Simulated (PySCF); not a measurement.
The PySCF input, for NH as a closed-shell singlet (an excited state, since the ground state is a triplet; the reference puts both electrons in one of the two π orbitals, which breaks the axial symmetry, so it isn't a pure spectroscopic state):
```python
from pyscf import gto, scf, cc

mol = gto.Mole()
mol.atom = '''
    N    -0.000000   -0.000000   -0.127957
    H     0.000000    0.000000    0.895702
'''
mol.basis = '6-31g'
mol.charge = 0
mol.spin = 0
mol.verbose = 5
mol.build()

mf = scf.RHF(mol)
mf = mf.density_fit(auxbasis='def2-universal-jkfit')
mf.kernel()

mycc = cc.CCSD(mf)
mycc.kernel()
et = mycc.ccsd_t()
print('E(CCSD(T)) = %.10f' % (mycc.e_tot + et))
```

Question: Give the coupled-cluster correlation energy (without the perturbative part) at the level PySCF with DF-CCSD(T)/6-31G.

Answer: -0.0952 Eh

Question: What MP2 correlation energy does DF-CCSD(T)/6-31G give?

Answer: -0.0712 Eh

Question: Predict the SCF-reference dipole moment from DF-CCSD(T)/6-31G.

Answer: 1.99 D
